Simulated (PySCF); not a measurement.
```xyz
8

O      2.1146    -1.8068    -0.9182
C      1.7157    -0.7786    -0.5618
Al     1.1340     1.1161    -0.4104
Si    -1.1897     0.1978    -0.1144
H      1.6947     1.3059     1.1150
H     -1.6125    -0.5226     1.1424
H     -1.5951    -0.7654    -1.1980
H     -2.2617     1.2536    -0.2181
```

Charge -1, multiplicity 1.

### Question
Give the Mulliken and meta-Löwdin atomic charges from B3LYP-D3(BJ)/def2-TZVPD run with PySCF.

### Answer

```json
[
 {"atom": "O1", "Mulliken (e)": "-0.34", "meta-Löwdin (e)": "-0.28"},
 {"atom": "C2", "Mulliken (e)": "0.29", "meta-Löwdin (e)": "0.19"},
 {"atom": "Al3", "Mulliken (e)": "-0.54", "meta-Löwdin (e)": "-0.42"},
 {"atom": "Si4", "Mulliken (e)": "0.25", "meta-Löwdin (e)": "0.09"},
 {"atom": "H5", "Mulliken (e)": "-0.14", "meta-Löwdin (e)": "-0.17"},
 {"atom": "H6", "Mulliken (e)": "-0.17", "meta-Löwdin (e)": "-0.14"},
 {"atom": "H7", "Mulliken (e)": "-0.17", "meta-Löwdin (e)": "-0.13"},
 {"atom": "H8", "Mulliken (e)": "-0.18", "meta-Löwdin (e)": "-0.14"}
]
```
